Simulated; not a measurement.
Values are calculated unless marked as measured or tabulated.
Species: U II. Configuration: [Rn] 5f3 7s2.

Code: a radial shooting solver on a logarithmic mesh with Libxc functionals. Model: scalar-relativistic Kohn-Sham, r2SCAN, spin-polarised, spherical densities, finite nucleus; open shells are filled with parallel spins first (spin-orbit coupling, left out, can overturn this in heavy ions); meta-GGA in the generalised Kohn-Sham scheme; Fermi nuclear charge, rms radius 5.8571 fm.

Energy parts (eV):
| part | energy |
|---|---|
| total | -760954.02 |
| kinetic | 893725.87 |
| electron-nucleus | -1924436.46 |
| Hartree | 282597.28 |
| exchange-correlation | -12840.71 |

Orbitals (lengths in bohr, moments of r in powers of bohr):
1s up: occ. 1; eigenvalue (eV) -116058.2; <r^4> 1.962e-07
1s down: occ. 1; eigenvalue (eV) -116058.2; <r^4> 1.962e-07
2s up: occ. 1; eigenvalue (eV) -21743.79; <r^4> 0.00002686
2s down: occ. 1; eigenvalue (eV) -21743.80; <r^4> 0.00002686
2p up: occ. 3; eigenvalue (eV) -18075.34; <r^4> 0.00002444
2p down: occ. 3; eigenvalue (eV) -18075.35; <r^4> 0.00002444
3s up: occ. 1; eigenvalue (eV) -5510.712; <r^4> 0.0009454
3s down: occ. 1; eigenvalue (eV) -5510.340; <r^4> 0.0009453
3p up: occ. 3; eigenvalue (eV) -4488.469; <r^4> 0.001128
3p down: occ. 3; eigenvalue (eV) -4488.084; <r^4> 0.001128
3d up: occ. 5; eigenvalue (eV) -3596.618; <r^4> 0.0008734
3d down: occ. 5; eigenvalue (eV) -3596.330; <r^4> 0.0008733
4s up: occ. 1; eigenvalue (eV) -1418.472; <r^4> 0.01910
4s down: occ. 1; eigenvalue (eV) -1418.287; <r^4> 0.01910
4p up: occ. 3; eigenvalue (eV) -1083.257; <r^4> 0.02647
4p down: occ. 3; eigenvalue (eV) -1083.130; <r^4> 0.02648
4d up: occ. 5; eigenvalue (eV) -743.2611; <r^4> 0.03343
4d down: occ. 5; eigenvalue (eV) -743.1099; <r^4> 0.03341
4f up: occ. 7; eigenvalue (eV) -383.5412; <r^4> 0.03888
4f down: occ. 7; eigenvalue (eV) -383.2259; <r^4> 0.03879
5s up: occ. 1; eigenvalue (eV) -322.3182; <r^4> 0.3521
5s down: occ. 1; eigenvalue (eV) -321.2107; <r^4> 0.3492
5p up: occ. 3; eigenvalue (eV) -219.2777; <r^4> 0.5786
5p down: occ. 3; eigenvalue (eV) -217.6801; <r^4> 0.5731
5d up: occ. 5; eigenvalue (eV) -109.2399; <r^4> 1.201
5d down: occ. 5; eigenvalue (eV) -107.1327; <r^4> 1.194
5f up: occ. 3; eigenvalue (eV) -11.3525; <r^4> 14.44
5f down: occ. 0; eigenvalue (eV) -9.1381; <r^4> 18.81
6s up: occ. 1; eigenvalue (eV) -57.2824; <r^4> 8.369
6s down: occ. 1; eigenvalue (eV) -55.2906; <r^4> 8.729
6p up: occ. 3; eigenvalue (eV) -31.9739; <r^4> 19.63
6p down: occ. 3; eigenvalue (eV) -30.5081; <r^4> 20.96
7s up: occ. 1; eigenvalue (eV) -10.0921; <r^4> 333.2
7s down: occ. 1; eigenvalue (eV) -9.7319; <r^4> 373.6

The highest occupied level is 7s down at -9.732 eV. The spin density at the nucleus is 9.35 e/bohr^3 (1s 0.10, 2s -0.30, 3s -9.01, 4s 11.46, 5s -41.76, 6s 36.23, 7s 12.63). The electron density at the nucleus is 6.763e+06 e/bohr^3 (large components only).

The calculation behind this took 0.29 s (wall time) on one thread (processor not recorded).
